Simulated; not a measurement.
Relaxation of Al(Me)2H (multiplicity 1). Method: PBE/def2-TZVP, unrestricted as run.

Input:
```yaml
crystal:
  periodic: [false, false, false]
  atoms:
    - { symbol: Al, position_ang: [0.525, -0.1418, -0.3609] }
    - { symbol: C, position_ang: [-0.4209, -1.7091, 0.3951] }
    - { symbol: H, position_ang: [-0.3393, -2.6044, -0.2474] }
    - { symbol: H, position_ang: [-1.4969, -1.5098, 0.5287] }
    - { symbol: H, position_ang: [-0.0517, -1.9975, 1.4024] }
    - { symbol: C, position_ang: [0.0569, 1.7842, -0.1616] }
    - { symbol: H, position_ang: [0.7022, 2.4493, -0.7772] }
    - { symbol: H, position_ang: [0.1624, 2.1734, 0.8461] }
    - { symbol: H, position_ang: [-0.9609, 1.9993, -0.4438] }
    - { symbol: H, position_ang: [1.8232, -0.4437, -1.1814] }
basis:
  gaussian: { orbitals: def2-TZVP }
hamiltonian:
  xc: pbe
magnetization:
  spin_polarized: true
  initial_magnetization: 0
relax:
  f_tol: 0.004
  max_steps: 150
  escape_saddle: false
```

Output:

```
[...]
integrals: 0.05 GiB planned
927 factors; their error is unknown
mean field: 0.51 GiB planned
mean field evaluation 288: about -8779.1293 eV, gradient 1.6e-1 eV
mean field -8779.12936790 eV, -322.6270535629 hartree, gradient 2.6e-5 eV, S^2 0.000000; 0 other end points of the search recorded, 0 dependent functions left out
the calculation of the forces begins
reference -8779.12941409 eV, -322.6270552602 hartree; 16, 16 occupied and 125, 125 virtual orbitals, 927 factors
relax step  41: F+E_penalty+E_count = -8779.12936790 eV  Δ(F+E_penalty+E_count) = -7.301e-5 eV  max|allowed force component| = 1.955e-2 eV/Å  Δτ_max = 0.0044 Å  (23 SCF iters, accepted)
these checks for a lower state are left out or cut short: starts, cluster_reference, orbital_swaps, neighbouring_geometries, increment
integrals: 0.05 GiB planned
927 factors; their error is unknown
mean field: 0.51 GiB planned
mean field -8779.12943425 eV, -322.6270560011 hartree, gradient 7.6e-6 eV, S^2 0.000000; 0 other end points of the search recorded, 0 dependent functions left out
the calculation of the forces begins
reference -8779.12948045 eV, -322.6270576987 hartree; 16, 16 occupied and 125, 125 virtual orbitals, 927 factors
relax step  42: F+E_penalty+E_count = -8779.12943425 eV  Δ(F+E_penalty+E_count) = -6.635e-5 eV  max|allowed force component| = 1.045e-3 eV/Å  Δτ_max = 0.0090 Å  (31 SCF iters, accepted)
these checks for a lower state are left out or cut short: starts, cluster_reference, orbital_swaps, neighbouring_geometries, increment
integrals: 0.05 GiB planned
927 factors; their error is unknown
mean field: 0.51 GiB planned
mean field -8779.12952772 eV, -322.6270594360 hartree, gradient 7.5e-6 eV, S^2 0.000000; 0 other end points of the search recorded, 0 dependent functions left out
the calculation of the forces begins
reference -8779.12957399 eV, -322.6270611365 hartree; 16, 16 occupied and 125, 125 virtual orbitals, 927 factors
relax step  43: F+E_penalty+E_count = -8779.12952772 eV  Δ(F+E_penalty+E_count) = -9.347e-5 eV  max|allowed force component| = 2.709e-2 eV/Å  Δτ_max = 0.0451 Å  (29 SCF iters, accepted)
these checks for a lower state are left out or cut short: starts, cluster_reference, orbital_swaps, neighbouring_geometries, increment
integrals: 0.05 GiB planned
927 factors; their error is unknown
mean field: 0.51 GiB planned
mean field -8779.12958636 eV, -322.6270615909 hartree, gradient 8.2e-6 eV, S^2 0.000000; 0 other end points of the search recorded, 0 dependent functions left out
the calculation of the forces begins
reference -8779.12963267 eV, -322.6270632929 hartree; 16, 16 occupied and 125, 125 virtual orbitals, 927 factors
relax step  44: F+E_penalty+E_count = -8779.12958636 eV  Δ(F+E_penalty+E_count) = -5.864e-5 eV  max|allowed force component| = 3.100e-2 eV/Å  Δτ_max = 0.0262 Å  (30 SCF iters, accepted)
these checks for a lower state are left out or cut short: starts, cluster_reference, orbital_swaps, neighbouring_geometries, increment
integrals: 0.05 GiB planned
927 factors; their error is unknown
mean field: 0.51 GiB planned
mean field evaluation 320: about -8779.1297 eV, gradient 7.6e-6 eV
mean field -8779.12966823 eV, -322.6270645998 hartree, gradient 7.6e-6 eV, S^2 0.000000; 0 other end points of the search recorded, 0 dependent functions left out
the calculation of the forces begins
reference -8779.12971459 eV, -322.6270663034 hartree; 16, 16 occupied and 125, 125 virtual orbitals, 927 factors
relax step  45: F+E_penalty+E_count = -8779.12966823 eV  Δ(F+E_penalty+E_count) = -8.188e-5 eV  max|allowed force component| = 2.632e-2 eV/Å  Δτ_max = 0.0264 Å  (30 SCF iters, accepted)
these checks for a lower state are left out or cut short: starts, cluster_reference, orbital_swaps, neighbouring_geometries, increment
integrals: 0.05 GiB planned
927 factors; their error is unknown
mean field: 0.51 GiB planned
mean field -8779.12975052 eV, -322.6270676236 hartree, gradient 8.1e-6 eV, S^2 0.000000; 0 other end points of the search recorded, 0 dependent functions left out
the calculation of the forces begins
reference -8779.12979693 eV, -322.6270693292 hartree; 16, 16 occupied and 125, 125 virtual orbitals, 927 factors
relax step  46: F+E_penalty+E_count = -8779.12975052 eV  Δ(F+E_penalty+E_count) = -8.228e-5 eV  max|allowed force component| = 2.464e-2 eV/Å  Δτ_max = 0.0321 Å  (29 SCF iters, accepted)
these checks for a lower state are left out or cut short: starts, cluster_reference, orbital_swaps, neighbouring_geometries, increment
integrals: 0.05 GiB planned
927 factors; their error is unknown
mean field: 0.51 GiB planned
mean field -8779.12981082 eV, -322.6270698399 hartree, gradient 7.8e-6 eV, S^2 0.000000; 0 other end points of the search recorded, 0 dependent functions left out
the calculation of the forces begins
reference -8779.12985729 eV, -322.6270715473 hartree; 16, 16 occupied and 125, 125 virtual orbitals, 927 factors
relax step  47: F+E_penalty+E_count = -8779.12981082 eV  Δ(F+E_penalty+E_count) = -6.031e-5 eV  max|allowed force component| = 2.376e-2 eV/Å  Δτ_max = 0.0251 Å  (30 SCF iters, accepted)
these checks for a lower state are left out or cut short: starts, cluster_reference, orbital_swaps, neighbouring_geometries, increment
integrals: 0.05 GiB planned
927 factors; their error is unknown
mean field: 0.51 GiB planned
mean field -8779.12967370 eV, -322.6270648006 hartree, gradient 7.5e-6 eV, S^2 0.000000; 0 other end points of the search recorded, 0 dependent functions left out
the calculation of the forces begins
reference -8779.12972026 eV, -322.6270665119 hartree; 16, 16 occupied and 125, 125 virtual orbitals, 927 factors
relax step  48: F+E_penalty+E_count = -8779.12967370 eV  Δ(F+E_penalty+E_count) = +1.371e-4 eV  max|allowed force component| = 5.528e-2 eV/Å  Δτ_max = 0.0459 Å  (29 SCF iters, rejected (line search))
these checks for a lower state are left out or cut short: starts, cluster_reference, orbital_swaps, neighbouring_geometries, increment
integrals: 0.05 GiB planned
927 factors; their error is unknown
mean field: 0.51 GiB planned
mean field -8779.12975097 eV, -322.6270676402 hartree, gradient 8.1e-6 eV, S^2 0.000000; 0 other end points of the search recorded, 0 dependent functions left out
the calculation of the forces begins
reference -8779.12979745 eV, -322.6270693484 hartree; 16, 16 occupied and 125, 125 virtual orbitals, 927 factors
relax step  49: F+E_penalty+E_count = -8779.12975097 eV  Δ(F+E_penalty+E_count) = +5.986e-5 eV  max|allowed force component| = 5.488e-2 eV/Å  Δτ_max = 0.0226 Å  (30 SCF iters, rejected (line search))
these checks for a lower state are left out or cut short: starts, cluster_reference, orbital_swaps, neighbouring_geometries, increment
integrals: 0.05 GiB planned
927 factors; their error is unknown
mean field: 0.51 GiB planned
mean field evaluation 352: about -8779.1299 eV, gradient 1.0e-4 eV
mean field -8779.12986885 eV, -322.6270719722 hartree, gradient 7.4e-6 eV, S^2 0.000000; 0 other end points of the search recorded, 0 dependent functions left out
the calculation of the forces begins
reference -8779.12991532 eV, -322.6270736801 hartree; 16, 16 occupied and 125, 125 virtual orbitals, 927 factors
relax step  50: F+E_penalty+E_count = -8779.12986885 eV  Δ(F+E_penalty+E_count) = -5.802e-5 eV  max|allowed force component| = 1.549e-3 eV/Å  Δτ_max = 0.0111 Å  (31 SCF iters, accepted)
integrals: 0.05 GiB planned
927 factors; their error is unknown
mean field: 0.51 GiB planned
mean field -8779.12986885 eV, -322.6270719722 hartree, gradient 1.7e-5 eV, S^2 0.000000; 1 other end points of the search recorded, 0 dependent functions left out
the calculation of the forces begins
reference -8779.12991532 eV, -322.6270736801 hartree; 16, 16 occupied and 125, 125 virtual orbitals, 927 factors
Total energy: -8779.12991532 eV, -322.6270736801 hartree
Atom 0 at     0.655525    -0.122929    -0.207948 Å, force    -0.000075    -0.000685     0.001549 eV/Å
Atom 1 at    -0.458157    -1.644078     0.350268 Å, force     0.000218     0.000971    -0.001197 eV/Å
Atom 2 at    -0.669635    -2.298561    -0.512792 Å, force     0.000023    -0.000141     0.000181 eV/Å
Atom 3 at    -1.424317    -1.347151     0.783426 Å, force    -0.000025    -0.000066    -0.000328 eV/Å
Atom 4 at     0.067811    -2.274700     1.085235 Å, force     0.000130    -0.000087     0.000050 eV/Å
Atom 5 at     0.002180     1.731431    -0.216669 Å, force     0.000393     0.000135     0.000941 eV/Å
Atom 6 at     0.350936     2.283375    -1.103522 Å, force    -0.000641    -0.000269    -0.000196 eV/Å
Atom 7 at     0.402276     2.274011     0.657806 Å, force     0.000050    -0.000203    -0.001319 eV/Å
Atom 8 at    -1.094071     1.808148    -0.170361 Å, force     0.000115     0.000278     0.000320 eV/Å
Atom 9 at     2.167452    -0.409645    -0.665441 Å, force    -0.000189     0.000066    -0.000001 eV/Å
Dipole moment:    -0.136223     0.025980     0.041370 e Å
```

Vibrations at the relaxed geometry, end of the output:

```
Atom 2 at    -0.669635    -2.298561    -0.512792 Å, force    -0.000001    -0.000166     0.000193 eV/Å
Atom 3 at    -1.424317    -1.347151     0.783425 Å, force    -0.000042    -0.000066    -0.000350 eV/Å
Atom 4 at     0.067811    -2.274700     1.085235 Å, force     0.000142    -0.000082     0.000043 eV/Å
Atom 5 at     0.002180     1.731431    -0.216669 Å, force     0.000353     0.000133     0.000908 eV/Å
Atom 6 at     0.350936     2.283375    -1.103522 Å, force    -0.000639    -0.000267    -0.000177 eV/Å
Atom 7 at     0.402276     2.274011     0.657806 Å, force     0.000060    -0.000188    -0.001313 eV/Å
Atom 8 at    -1.094071     1.808148    -0.170361 Å, force     0.000111     0.000301     0.000337 eV/Å
Atom 9 at     2.167452    -0.409645    -0.665441 Å, force    -0.000175     0.000059     0.000002 eV/Å
Dipole moment:    -0.136224     0.025978     0.041372 e Å
Vibrations: 24.38 31.87 171.96 358.71 499.50 522.30 553.44 653.41 692.88 720.30 760.22 1175.87 1177.24 1393.61 1395.66 1400.24 1401.38 1835.80 2953.26 2954.36 3020.22 3020.89 3048.24 3048.87 cm⁻¹, zero-point energy 2.034247 eV
```

Outcome: the intended bonds are there, in a shape that is trigonal planar; minimum. No other multiplicity that converged ends lower. <S²> = 0.00. Bonds are judged by distance (1.2 times the sum of covalent radii, 1.32 for bridging hydrogen, 1.5 where pieces are held stiffly; atoms across a flat four-ring of two O, N, S or halogen bridges, and doubly bridged s-block atoms, are not joined).
